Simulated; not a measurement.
Reactions of CH₈AlNSi, SMILES `C[SiH2][NH][AlH2]`.

Gas-phase electronic energies from the program, PBE0-D4/def2-TZVP geometries. CBS: MP2 limit from def2 TZ/QZ plus the TZ coupled-cluster correction, frozen cores. This one scheme is used for every species. Functionals use def2-TZVPP. def2 core potentials past Kr. For Br, Ge, Sn, Te outer-core shells are correlated without core-valence functions, which leaves a few kJ/mol of doubt a bond. Scalar relativity is left out up to krypton. One conformer a species, not always the lowest. Close contacts that the SMILES don't draw, and that count in the energies: Al···F 2.01 Å in `CB(F)[NH][AlH2]`; Al···F 2.01 Å in `FC[SiH2][NH][AlH2]`.

```csv
reaction,r2SCAN-D4 (kcal/mol),CCSD/CBS(def2) (kcal/mol),CCSD(T)/CBS(def2) (kcal/mol)
`C[SiH2][NH][AlH2]` + `[CH3][SnH2][CH2][SiH3]` → `[CH3][SnH2][CH2][AlH2]` + `C[SiH2]N[SiH3]`,11.0,10.5,10.6
`C[SiH2][NH][AlH2]` + `CB(F)C(N)F` → `C[SiH2]C(N)F` + `CB(F)[NH][AlH2]`,-13.8,-12.4,-13.1
`C[SiH2][NH][AlH2]` + H–F → `C[SiH2]F` + `[NH2][AlH2]`,-20.5,-19.4,-18.7
`C[SiH2][NH][AlH2]` + `OBCl` → `C[SiH2]B(O)Cl` + `[NH2][AlH2]`,18.5,20.2,19.7
`C[SiH2][NH][AlH2]` + `OB(O)[TeH]` → `C[SiH2][Te]B(O)O` + `[NH2][AlH2]`,-3.4,-3.5,-3.9
`C[SiH2][NH][AlH2]` + `OB(O)[O][GeH3]` → `[AlH2][NH][SiH2][GeH3]` + `COB(O)O`,26.5,27.5,27.4
`C[SiH2][NH][AlH2]` + `F[CH2][AlH][Br]` → `FC[SiH2][NH][AlH2]` + `[CH3][AlH][Br]`,-8.6,-7.9,-8.3
`C[SiH2][NH][AlH2]` + `N[SiH](N)O` → `CO[SiH](N)N` + `[AlH2][NH][SiH3]`,24.7,24.6,24.9
`C[SiH2][NH][AlH2]` + `O[SiH2][SiH2]CCl` → `C[SiH](Cl)[NH][AlH2]` + `C[SiH2][SiH2]O`,-47.4,-46.4,-46.1
`C[SiH2][NH][AlH2]` + `CC[NH][SnH3]` → `C[SiH](C)[NH][AlH2]` + `C[NH][SnH3]`,-9.4,-8.4,-8.5
```

Largest T1 diagnostic: 0.013, for `C[SiH2]B(O)Cl`.

Wall times of runs on species here (2 to 15 atoms): PBE0-D4/def2-TZVPP single point (29 runs), 0.15 to 15 s each on 2 to 4 threads, plus one NVIDIA H100 GPU for 3 of the runs; PBE0-D4/def2-TZVP vibrational analysis (18 runs), 1.2 s to 3.5 min each on 2 to 4 threads. They ran on various AMD EPYC, Arm Neoverse and Intel Xeon processors (where recorded). Some hosts and some GPUs were shared, so the times are rough. The program was a development build.
